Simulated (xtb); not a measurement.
xtb input (GFN2-xTB):

```bash
xtb mol.xyz --gfn 2 --ohess tight --chrg 0 --uhf 1
```
mol.xyz:
```
10

F      2.58451820    -0.69533535     0.89077514
C      1.60410694     0.05955966     0.46095131
C      0.43431617    -0.73418935    -0.07155418
C     -0.84106848     0.09916650    -0.23838630
F     -1.82015516    -0.63957325    -0.74140122
F     -1.25917513     0.63684252     0.90575239
F     -0.56708073     1.10733686    -1.10030275
H      1.89078607     1.07877396     0.08176943
H      0.66358342    -1.17234922    -1.04300183
H      0.15521161    -1.47608112     0.64819426
```

Output:

```
           -------------------------------------------------
          |                Calculation Setup                |
           -------------------------------------------------

           -------------------------------------------------
          |                 G F N 2 - x T B                 |
           -------------------------------------------------

        Reference                      10.1021/acs.jctc.8b01176
      * Hamiltonian:
        H0-scaling (s, p, d)           1.850000    2.230000    2.230000
        zeta-weighting                 0.500000
      * Dispersion:
        s8                             2.700000
        a1                             0.520000
        a2                             5.000000
        s9                             5.000000
      * Repulsion:
        kExp                           1.500000    1.000000
        rExp                           1.000000
      * Coulomb:
        alpha                          2.000000
        third order                    shell-resolved
        anisotropic                    true
        a3                             3.000000
        a5                             4.000000
        cn-shift                       1.200000
        cn-exp                         4.000000
        max-rad                        5.000000

          ...................................................
          :                      SETUP                      :
          :.................................................:
          :  # basis functions                  31          :
          :  # atomic orbitals                  31          :
          :  # shells                           17          :
          :  # electrons                        43          :
          :  max. iterations                   250          :
          :  Hamiltonian                  GFN2-xTB          :
          :  restarted?                      false          :
          :  GBSA solvation                  false          :
          :  PC potential                    false          :
          :  electronic temp.          300.0000000     K    :
          :  accuracy                    1.0000000          :
          :  -> integral cutoff          0.2500000E+02      :
          :  -> integral neglect         0.1000000E-07      :
          :  -> SCF convergence          0.1000000E-05 Eh   :
          :  -> wf. convergence          0.1000000E-03 e    :
          :  Broyden damping             0.4000000          :
          :  net charge                          0          :
          :  unpaired electrons                  1          :
          ...................................................

 iter      E             dE          RMSdq      gap      omega  full diag
   1    -26.8631037 -0.268631E+02  0.453E+00    9.72       0.0  T
   2    -26.9262799 -0.631762E-01  0.258E+00    9.41       1.0  T
   3    -26.9291697 -0.288978E-02  0.135E+00    9.50       1.0  T
   4    -26.9299152 -0.745547E-03  0.124E-01    9.47       1.0  T
   5    -26.9299383 -0.231263E-04  0.605E-02    9.45       1.0  T
   6    -26.9299409 -0.261126E-05  0.188E-02    9.45       1.7  T
[...]
     2   6 C        3   6 C                                       1.4737302
     3   6 C        4   6 C                                       1.5387048 (max)
     4   6 C        5   9 F                                       1.3408024
     4   6 C        6   9 F                                       1.3344213
     4   6 C        7   9 F                                       1.3394162
     2   6 C        8   1 H                                       1.0745625 (min)
     3   6 C        9   1 H                                       1.0936780
     3   6 C       10   1 H                                       1.0922538

 * 3 distinct bonds (by element types)

   Z      Z             #   av. dist./Å        max./Å        min./Å
   1 H    6 C           3     1.0868314     1.0936780     1.0745625
   6 C    6 C           2     1.5062175     1.5387048     1.4737302
   6 C    9 F           4     1.3381184     1.3408024     1.3344213

           -------------------------------------------------
          |               Frequency Printout                |
           -------------------------------------------------
 projected vibrational frequencies (cm⁻¹)
eigval :       -0.00    -0.00    -0.00     0.00     0.00     0.00
eigval :       50.24    61.09   185.27   288.75   332.58   420.09
eigval :      425.33   471.56   502.01   589.14   790.24   885.46
eigval :     1010.67  1059.00  1104.67  1132.64  1163.76  1189.16
eigval :     1249.23  1317.78  1402.67  2962.99  2998.64  3134.33
 reduced masses (amu)
   1: 17.00   2: 16.88   3: 17.47   4: 16.85   5: 16.39   6: 15.54   7: 15.84   8: 16.23
   9: 11.83  10: 16.50  11: 12.27  12:  8.36  13: 13.00  14: 17.21  15: 15.32  16: 15.30
  17: 15.09  18:  8.89  19:  9.86  20: 13.03  21: 10.07  22: 12.79  23:  5.01  24:  7.07
  25:  4.75  26:  8.61  27:  2.67  28:  1.67  29:  1.81  30:  1.82
 IR intensities (km·mol⁻¹)
   1:  0.54   2:  0.41   3:  0.23   4:  0.00   5:  0.68   6:  1.59   7:  3.14   8:  3.29
   9:  3.55  10:  4.06  11:  7.61  12:  8.91  13: 16.99  14:  9.20  15: 20.61  16: 43.17
  17:  5.22  18: 16.49  19: 71.43  20:290.52  21:128.95  22:277.69  23:  9.26  24:155.63
  25: 13.54  26: 99.07  27: 23.74  28:  0.83  29:  0.38  30:  7.02
 Raman intensities (Ä⁴*amu⁻¹)
   1:  0.00   2:  0.00   3:  0.00   4:  0.00   5:  0.00   6:  0.00   7:  0.00   8:  0.00
   9:  0.00  10:  0.00  11:  0.00  12:  0.00  13:  0.00  14:  0.00  15:  0.00  16:  0.00
  17:  0.00  18:  0.00  19:  0.00  20:  0.00  21:  0.00  22:  0.00  23:  0.00  24:  0.00
  25:  0.00  26:  0.00  27:  0.00  28:  0.00  29:  0.00  30:  0.00
 output can be read by thermo (or use thermo option).
 writing <g98.out> molden fake output.
 recommended (thermochemical) frequency scaling factor: 1.0
           -------------------------------------------------
          |             Thermodynamic Functions             |
           -------------------------------------------------

c1  symmetry found (for desy threshold:  0.10E+00) used in thermo

          ...................................................
          :                      SETUP                      :
          :.................................................:
          :  # frequencies                          24      :
          :  # imaginary freq.                       0      :
          :  linear?                             false      :
          :  only rotor calc.                    false      :
          :  symmetry                               c1      :
          :  rotational number                       1      :
          :  scaling factor                  1.0000000      :
          :  rotor cutoff                   50.0000000 cm⁻¹ :
          :  imag. cutoff                  -20.0000000 cm⁻¹ :
          :.................................................:

    mode    ω/cm⁻¹     T·S(HO)/kcal·mol⁻¹    T·S(FR)/kcal·mol⁻¹   T·S(vib)
Note: The following floating-point exceptions are signalling: IEEE_UNDERFLOW_FLAG IEEE_DENORMAL
normal termination of xtb
   ------------------------------------------------------------------------
       1     50.24    -1.43353 ( 50.47%)    -1.05475 ( 49.53%)    -1.24592
       2     61.09    -1.31834 ( 69.02%)    -0.99688 ( 30.98%)    -1.21876
       3    185.27    -0.67817 ( 99.47%)    -0.66842 (  0.53%)    -0.67812
       4    288.75    -0.44164 ( 99.91%)    -0.53700 (  0.09%)    -0.44172
   ------------------------------------------------------------------------

   temp. (K)  partition function   enthalpy   heat capacity  entropy
                                   cal/mol     cal/K/mol   cal/K/mol   J/K/mol
 298.15  VIB   94.4                 2870.310     18.036     17.702
         ROT  0.243E+06              888.752      2.981     27.625
         INT  0.229E+08             3759.062     21.016     45.327
         TR   0.119E+28             1481.254      4.968     40.118
         TOT                        5240.3158    25.9845    85.4446   357.5000

       T/K    H(0)-H(T)+PV         H(T)/Eh          T*S/Eh         G(T)/Eh
   ------------------------------------------------------------------------
    298.15    0.835097E-02    0.646839E-01    0.405975E-01    0.240865E-01
   ------------------------------------------------------------------------

         :::::::::::::::::::::::::::::::::::::::::::::::::::::
         ::                  THERMODYNAMIC                  ::
         :::::::::::::::::::::::::::::::::::::::::::::::::::::
         :: total free energy         -26.788076077752 Eh   ::
         ::.................................................::
         :: total energy              -26.812162546564 Eh   ::
         :: zero point energy           0.056332960396 Eh   ::
         :: G(RRHO) w/o ZPVE           -0.032246491584 Eh   ::
         :: G(RRHO) contrib.            0.024086468813 Eh   ::
         :::::::::::::::::::::::::::::::::::::::::::::::::::::

optimized geometry written to: xtbopt.xyz

           -------------------------------------------------
          | TOTAL ENERGY              -26.812162546564 Eh   |
          | TOTAL ENTHALPY            -26.747478611370 Eh   |
          | TOTAL FREE ENERGY         -26.788076077752 Eh   |
          | GRADIENT NORM               0.000167704221 Eh/α |
          | HOMO-LUMO GAP              10.039799706180 eV   |
           -------------------------------------------------

------------------------------------------------------------------------
------------------------------------------------------------------------
 total:
 SCF:
 ANC optimizer:
 analytical hessian:
```
